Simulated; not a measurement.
Correlation energies from several functionals, in hartree. Species: Rb4+ [Ar] 3d10 4s2 4p3; La3+ [Xe]. All-electron calculation, non-relativistic Kohn-Sham, PBE, spin-polarised, spherical densities, point nucleus. Program: a radial shooting solver on a logarithmic mesh with Libxc functionals. Every spin shell is full or empty, so the densities are truly spherical. Functionals are evaluated on that one density, not self-consistently.

functional,Rb4+,La3+
PW92,-3.1305,-5.3514
PZ,-3.1246,-5.3522
Wigner,-1.7029,-2.9084
Chachiyo,-3.0851,-5.2848
PBEsol,-1.8860,-3.3904
LYP,-1.6388,-2.8131
P86,-1.8776,-3.4055
AM05,-2.8971,-4.9964
OP (B88),-1.5782,-2.7422
SCAN,-1.6505,-2.9911
r2SCAN,-1.6646,-3.0107
B95,-2.0137,-3.7037
Tao-Mo,-1.5760,-2.9057

Time and hardware: of two timed runs behind this, the shorter needed 0.19 s of wall time and the longer 0.23 s, on one thread (processor not recorded).
